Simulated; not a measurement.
The program was given this input:
Input:
```yaml
crystal:
  periodic: [false, false, false]
  atoms:
    - {symbol: C, position_ang: [0.00000000, 0.00000000, 0.00000000]}
basis:
  gaussian:
    orbitals: def2-SVP
hamiltonian:
  xc: hf
total_charge: -1
magnetization: {spin_polarized: true, initial_magnetization: 3}
```

### Question
What total energy does HF/def2-SVP give?

### Answer
-37.6450 Eh

### Question
What is the computed number of basis functions (HF/def2-SVP)?

### Answer
14

A gas-phase anion may not be bound at this level; its values then depend on the basis.
